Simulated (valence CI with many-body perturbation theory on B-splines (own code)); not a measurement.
Fm XCV: electric-dipole lines

Calculated by valence CI with perturbative core correlation (CI+MBPT): four valence electrons over a frozen Dirac-Fock core [He], a basis of 11 s, 11 p, 9 d, 7 f, 5 g, 2 h, 1 i functions for each j, with the one-electron correlation potential Σ1, the two-electron term Σ2, the three-electron term Σ3, Breit, model QED; selected CI, second order for the rest (own B-spline code, finite nucleus).

The last digits are not significant, and no measured levels were compared; by estimate large intervals hold to a few tenths of a per cent, small ones and those within an open d or f shell to about a per cent. Among the levels kept, up to 320 cm⁻¹ of a level comes from second order outside the variational space, and about a tenth of that is noise between levels of different J, which matters for small intervals.

Lines 1 to 50 of 197 in falling wavelength, among levels below 2237.8 Ry, chosen from the strongest by gf and those to the six lowest levels. Wavelengths and rates use the calculated energies. Electric multipoles are in the length gauge, E1 and E2 with the static RPA response of the core. Weak lines are less certain than strong ones. Lines between different terms over intervals too small for the method are left out, as are lines whose strength nearly cancels. The highest levels of a list are the least certain.

Levels are named by their leading jj configuration (3d3/2^4 stands for four electrons in 3d with j = 3/2), which in mixed levels can hold well under half, so a name can repeat and another be missing. Letters in brackets count levels of one name in rising energy.

```tsv
λ vac (Å)	Upper	Lower	A (s⁻¹)	S (a.u.) with core polarisation	S without
31.65	(2s 2p1/2 2p3/2^2) J=2 [a]	(2s^2 2p3/2^2) J=2	5.59e+09	4.38e-04	4.38e-04
28.46	(2s 2p1/2 2p3/2^2) J=3	(2s^2 2p3/2^2) J=2	2.59e+10	2.06e-03	2.07e-03
25.10	(2s 2p1/2^2 2p3/2) J=2	(2s^2 2p1/2 2p3/2) J=2	3.29e+10	1.28e-03	1.29e-03
24.39	(2s 2p1/2^2 2p3/2) J=2	(2s^2 2p1/2 2p3/2) J=1	3.74e+10	1.34e-03	1.34e-03
24.06	(2s 2p1/2^2 3d5/2) J=3	(2s 2p1/2^2 3p3/2) J=2	4.50e+11	2.17e-02	2.17e-02
23.80	(2s 2p1/2^2 3d5/2) J=2	(2s 2p1/2^2 3p3/2) J=1	5.82e+11	1.93e-02	1.93e-02
23.78	(2s^2 2p1/2 3d5/2) J=3	(2s^2 2p1/2 3p3/2) J=2	6.28e+11	2.92e-02	2.92e-02
23.71	(2s^2 2p1/2 3d5/2) J=2	(2s^2 2p1/2 3p3/2) J=1	6.18e+11	2.03e-02	2.03e-02
21.08	(2s 2p1/2 2p3/2^2) J=1 [a]	(2s^2 2p3/2^2) J=2	6.02e+10	8.34e-04	8.36e-04
21.02	(2s 2p1/2 2p3/2^2) J=2 [b]	(2s^2 2p3/2^2) J=2	4.39e+10	1.00e-03	1.01e-03
19.66	(2s 2p1/2^2 2p3/2) J=1	(2s^2 2p1/2 2p3/2) J=2	1.16e+11	1.31e-03	1.31e-03
19.23	(2s 2p1/2^2 2p3/2) J=1	(2s^2 2p1/2 2p3/2) J=1	2.47e+10	2.60e-04	2.60e-04
15.92	(2s^2 2p1/2 4d3/2) J=1	(2s^2 2p1/2 4p1/2) J=0	4.72e+12	2.82e-02	2.82e-02
15.62	(2s^2 2p1/2 4d3/2) J=2	(2s^2 2p1/2 4p1/2) J=1	7.46e+12	7.03e-02	7.03e-02
15.40	(2s^2 2p1/2 4d3/2) J=1	(2s^2 2p1/2 4p1/2) J=1	2.67e+12	1.44e-02	1.44e-02
15.27	(2s^2 2p1/2 4p3/2) J=1	(2s^2 2p1/2 4s) J=1	3.11e+12	1.64e-02	1.64e-02
15.24	(2s^2 2p1/2 4p3/2) J=2	(2s^2 2p1/2 4s) J=1	9.19e+12	8.03e-02	8.03e-02
15.22	(2s^2 2p1/2 4p3/2) J=1	(2s^2 2p1/2 4s) J=0	6.20e+12	3.24e-02	3.24e-02
6.639	(2s^2 2p1/2 3d3/2) J=1	(2s^2 2p1/2 3p1/2) J=0	1.48e+13	6.40e-03	6.40e-03
6.495	(2s^2 2p3/2 3d3/2) J=2	(2s^2 2p3/2 3p1/2) J=1	1.19e+13	8.02e-03	8.02e-03
6.493	(2s^2 2p3/2 3d3/2) J=2	(2s^2 2p3/2 3p1/2) J=2	1.17e+13	7.90e-03	7.90e-03
6.483	(2s 2p1/2^2 3d3/2) J=1	(2s 2p1/2^2 3p1/2) J=0	1.63e+13	6.58e-03	6.58e-03
6.468	(2s 2p1/2^2 3d3/2) J=1	(2s 2p1/2^2 3p1/2) J=1	8.36e+12	3.35e-03	3.35e-03
6.462	(2s^2 2p3/2 3d3/2) J=3	(2s^2 2p3/2 3p1/2) J=2	2.40e+13	2.24e-02	2.24e-02
6.455	(2s 2p1/2^2 3d3/2) J=2	(2s 2p1/2^2 3p1/2) J=1	2.44e+13	1.62e-02	1.62e-02
6.450	(2s 2p1/2^2 3p3/2) J=1	(2s 2p1/2^2 3s) J=0	2.31e+13	9.18e-03	9.18e-03
6.435	(2s^2 2p3/2 3d3/2) J=1	(2s^2 2p3/2 3p1/2) J=1	1.99e+13	7.86e-03	7.86e-03
6.429	(2s^2 2p1/2 3d3/2) J=2	(2s^2 2p1/2 3p1/2) J=1	2.46e+13	1.61e-02	1.61e-02
6.394	(2s^2 2p3/2 3d3/2) J=0	(2s^2 2p3/2 3p1/2) J=1	2.46e+13	3.17e-03	3.17e-03
6.385	(2s^2 2p3/2 3p3/2) J=1	(2s^2 2p3/2 3s) J=1	2.98e+13	1.15e-02	1.15e-02
6.344	(2s^2 2p3/2 3p3/2) J=3	(2s^2 2p3/2 3s) J=2	3.67e+13	3.24e-02	3.24e-02
6.335	(2s^2 2p1/2 3d3/2) J=1	(2s^2 2p1/2 3p1/2) J=1	8.95e+12	3.37e-03	3.37e-03
6.287	(2s 2p1/2^2 3p3/2) J=2	(2s 2p1/2^2 3s) J=1	3.39e+13	2.08e-02	2.08e-02
6.286	(2s^2 2p1/2 3p3/2) J=2	(2s^2 2p1/2 3s) J=1	3.77e+13	2.31e-02	2.31e-02
6.280	(2s^2 2p1/2 3p3/2) J=1	(2s^2 2p1/2 3s) J=1	1.29e+13	4.73e-03	4.73e-03
6.270	(2s^2 2p1/2 3p3/2) J=1	(2s^2 2p1/2 3s) J=0	2.56e+13	9.34e-03	9.34e-03
6.237	(2s^2 2p3/2 3p3/2) J=2	(2s^2 2p3/2 3s) J=1	1.97e+13	1.18e-02	1.18e-02
6.234	(2s 2p1/2^2 3p3/2) J=1	(2s 2p1/2^2 3s) J=1	1.32e+13	4.73e-03	4.73e-03
6.193	(2s^2 2p3/2 3p3/2) J=2	(2s^2 2p3/2 3s) J=2	1.97e+13	1.15e-02	1.15e-02
6.104	(2s^2 2p3/2 3p3/2) J=0	(2s^2 2p3/2 3s) J=1	4.19e+13	4.70e-03	4.70e-03
2.260	(2s 2p1/2^2 4p1/2) J=1	(2s 2p1/2^2 3d3/2) J=2	9.24e+13	1.58e-03	1.58e-03
2.257	(2s^2 2p1/2 4p1/2) J=1	(2s^2 2p1/2 3d3/2) J=2	9.47e+13	1.61e-03	1.61e-03
2.246	(2s^2 2p3/2^2) J=2	(2s 2p1/2^2 2p3/2) J=1	1.01e+12	2.81e-05	2.82e-05
2.243	(2s^2 2p1/2 4s) J=0	(2s^2 2p1/2 3p3/2) J=1	3.11e+14	1.73e-03	1.73e-03
2.242	(2s 2p1/2^2 4s) J=1	(2s 2p1/2^2 3p3/2) J=2	2.29e+14	3.83e-03	3.83e-03
2.242	(2s 2p1/2^2 4s) J=0	(2s 2p1/2^2 3p3/2) J=1	3.11e+14	1.73e-03	1.73e-03
2.241	(2s^2 2p1/2 4s) J=1	(2s^2 2p1/2 3p3/2) J=2	2.60e+14	4.34e-03	4.34e-03
2.206	(2s^2 2p3/2^2) J=0	(2s 2p1/2^2 2p3/2) J=1	2.17e+12	1.15e-05	1.15e-05
2.192	(2s^2 2p3/2^2) J=2	(2s 2p1/2^2 2p3/2) J=2	1.08e+12	2.79e-05	2.80e-05
2.129	(2s^2 2p1/2 4p3/2) J=2	(2s^2 2p1/2 3d5/2) J=3	4.40e+13	1.05e-03	1.05e-03
```

Run time: the calculation behind this took 3.1 min of wall time on one thread of Arm Neoverse V1. The host was shared, so the time is rough.
